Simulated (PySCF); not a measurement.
How the method moves the HOMO and LUMO of `C[SiH2][GeH2][CH2]F`

C2H9FGeSi.
Atom-mapped SMILES: `[CH3:1][SiH2:2][GeH2:3][CH2:4][F:5]` (hydrogens: H6, H7, H8 on C1; H9, H10 on Si2; H11, H12 on Ge3; H13, H14 on C4)

Geometry (PBE0-D3(BJ)/def2-SVP, Å), atoms numbered from 1 in this order:
```
atom  x, y, z in Å
C1    -1.7633    0.9530    0.2315
Si2   -1.2506   -0.8432   -0.0134
Ge3    1.0159   -0.9081   -0.7478
C4     1.9419    0.4899    0.3104
F5     1.4378    0.4858    1.5972
H6    -1.0667    1.4365    0.9329
H7    -2.7804    1.0213    0.6463
H8    -1.7419    1.5032   -0.7215
H9    -1.3401   -1.5936    1.2773
H10   -2.1373   -1.5307   -1.0047
H11    1.6885   -2.2713   -0.4896
H12    1.1910   -0.5620   -2.2426
H13    1.7677    1.4831   -0.1372
H14    3.0302    0.3218    0.3537
```

Basis pcSseg-1 throughout (PySCF), one geometry. Isolated species at its PBE0-D3(BJ)/def2-SVP geometry (one conformer only). The calculation is non-relativistic, for germanium too.

**Question.** How do the orbital energies, the gap and the dipole change with the method?

**Answer.** 
| method | kind | HOMO (eV) | LUMO (eV) | gap (eV) | μ (D) | SCF cycles |
| --- | --- | --- | --- | --- | --- | --- |
| BLYP | GGA | -6.55 | -0.40 | 6.14 | 1.31 | 13 |
| OPBE | GGA | -6.67 | -0.32 | 6.35 | 1.32 | 12 |
| B97-D | GGA | -6.68 | -0.40 | 6.28 | 1.33 | 13 |
| PBE | GGA | -6.69 | -0.54 | 6.15 | 1.32 | 13 |
| KT2 | GGA | -6.79 | -0.70 | 6.09 | 1.31 | 12 |
| KT3 | GGA | -6.79 | -0.57 | 6.22 | 1.29 | 12 |
| BP86 | GGA | -6.80 | -0.59 | 6.21 | 1.34 | 13 |
| LDA | LDA | -6.81 | -0.75 | 6.06 | 1.37 | 13 |
| B97-2 | global hybrid | -7.66 | 0.27 | 7.93 | 1.40 | 11 |
| B3LYP | global hybrid | -7.67 | 0.06 | 7.73 | 1.39 | 12 |
| PBE0 | global hybrid | -7.89 | 0.25 | 8.15 | 1.41 | 11 |
| mPW1PW91 | global hybrid | -7.92 | 0.27 | 8.19 | 1.42 | 11 |
| BHandHLYP | global hybrid | -8.93 | 1.09 | 10.02 | 1.50 | 10 |
| CAM-B3LYP | range-separated hybrid | -9.15 | 1.27 | 10.42 | 1.43 | 11 |
| wB97X-D | range-separated hybrid | -9.68 | 1.99 | 11.67 | 1.43 | 11 |
| LC-wPBE | range-separated hybrid | -10.46 | 2.41 | 12.88 | 1.44 | 12 |
| HF | Hartree–Fock | -10.53 | 3.29 | 13.82 | 1.63 | 10 |

The HOMO spans 3.98 eV, from BLYP down to HF, and the gap runs from 6.06 eV (LDA) to 13.82 eV (HF). Over the methods BLYP (0 %), OPBE (0 %), B97-D (0 %), PBE (0 %), KT2 (0 %), KT3 (0 %), BP86 (0 %), LDA (0 %), B97-2 (21 %), B3LYP (20 %), PBE0 (25 %), mPW1PW91 (25 %), BHandHLYP (50 %), HF (100 %), a straight line through the gap against the share of exact exchange rises by 0.77 eV for each 10 % (correlation coefficient 0.999). The dipole ranges from 1.29 D (KT3) to 1.63 D (HF). This basis has no diffuse functions.

Cost: 17 timed runs behind this (inputs of 14 atoms) took 9.5 to 29 s of wall time each (median 21 s), on one thread of Arm Neoverse V2. Of these: HF/pcSseg-1 NMR shielding, 9.5 s; mPW1PW91/pcSseg-1 NMR shielding, 17 s; LDA/pcSseg-1 NMR shielding, 18 s; BLYP/pcSseg-1 NMR shielding, 22 s; PBE/pcSseg-1 NMR shielding, 22 s; LC-wPBE/pcSseg-1 NMR shielding, 29 s. Each time covers all that its run computed. The hosts were shared with other jobs, which can slow a run.
